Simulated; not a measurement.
Species: H$_{2}$O$_{2}$, charge 0, triplet.
wB97X-D3(BJ)/def2-SVP geometry:
```
O
H 1 0.9748
O 1 1.4883 2 101.43
H 1 1.4081 2 95.81 3 -180.00
```
Charge 0, spin multiplicity 3.

Hartree-Fock and MP2 correlation energies in hartree. Open shells are spin-unrestricted; no spin-orbit coupling. Cores are frozen in correlated methods. No relativity. The UHF reference of H2O2 (saddle point or complex, triplet) is spin-contaminated (<S^2> up to 0.20 over the pure value in the sets run).

```
basis    X       E(HF)  E(corr, MP2)
-------  -  ----------  ------------
cc-pVTZ  3  -150.70218      -0.43113
cc-pVQZ  4  -150.71427      -0.46748
cc-pV5Z  5  -150.71763      withheld
```

Fit E(corr) = E∞ + A/X³ to X = 3 and 4, predict X = 5, and compare with the run.

A = (-0.43113 - (-0.46748))/(1/27 - 1/64) = 1.6976; E∞ = -0.46748 - A/64 = -0.49401; at X = 5, E∞ + A/125 = -0.48042. The run gave -0.48258, 2.16 mEh below the prediction. The same form on X = 4 and 5 gives E∞ = -0.49842, 4.42 mEh below the first estimate.
